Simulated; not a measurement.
Consider the redistribution: `[CH3][Sn][Cl]` + `[SiH3][O][Sc]([Cl])[Cl]` → `[SiH3][O][Sn][Cl]` + `[CH3][Sc]([Cl])[Cl]`.

Isolated molecules relaxed with PBE0-D4/def2-TZVP; ΔE leaves out vibrations. CBS: MP2 limit from def2 TZ/QZ plus the TZ coupled-cluster correction, frozen cores. Functionals use def2-TZVPP. def2 core potentials past Kr. For Sc, Sn outer-core shells are correlated without core-valence functions, which leaves a few kJ/mol of doubt a bond. Scalar relativity is left out up to krypton. One conformer a species, not always the lowest.

```tsv
level	ΔE (kJ/mol)
r2SCAN0-D4	100.2
ωB97X-V	98.1
B2PLYP	103.2
SCS-MP2/def2-TZVPP	106.3
CCSD(T)/def2-TZVPP	107.6
HF/def2-QZVPP	109.6
MP2/def2-QZVPP	102.2
SCS-MP2/def2-QZVPP	102.2
```

What does CCSD(T)/CBS give? (An estimate is asked.)

The program gave: +99.6 kJ/mol. The listed levels differ from it by 0.6, -1.5, 3.6, 6.7, 8.0, 10.0, 2.6, 2.6 kJ/mol.

Largest T1 diagnostic among the species: 0.015.

At CCSD(T), def2-SVP lies +26.7 kJ/mol from the extrapolated value and def2-TZVPP +7.9 kJ/mol. Leaving LDA and LC-ωPBE aside and taking each functional with its dispersion term where it has one, the values, not all of them listed here, spread over 14.5 kJ/mol, from B97M-V to PBE-QIDH. LDA lies +3.1 kJ/mol from PBE without D4.

CCSD(T)/CBS has its own doubt, a few kJ/mol and more with outer-core shells, so smaller differences from it don't rank the levels.

Wall times of runs on species here (6 to 8 atoms): LC-wPBE/def2-TZVPP single point (3 runs), 1.1 to 3.9 s each on 4 threads; CCSD(T)/def2-TZVPP single point (4 runs), 20 s to 4.6 min each on 2 to 4 threads. They ran on Arm Neoverse V1 or Arm Neoverse V2 (where recorded). Some hosts were shared, and the program was a development build.
